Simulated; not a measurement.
Question: The astatine ion At12+ is in [Xe] 4f14 5d5. Method: scalar-relativistic Kohn-Sham, r2SCAN, spin-polarised, spherical densities, finite nucleus; meta-GGA in the generalised Kohn-Sham scheme; Fermi nuclear charge, rms radius of each element as measured or else 0.836 A^(1/3) + 0.57 fm; computed with a radial shooting solver on a logarithmic mesh with Libxc functionals. Open shells are filled with parallel spins first. One electron is removed from 5d, 5s, 4f, 5p in turn, with full relaxation. Which removal costs least, and what does each cost?

Answer: 5d 242.14 eV; 5p 322.52 eV; 5s 398.09 eV; 4f 424.10 eV. The 5d electron leaves first.

Timing: 5 timed runs behind this needed 0.21 to 0.23 s of wall time each (median 0.21 s), on one thread (processor not recorded).
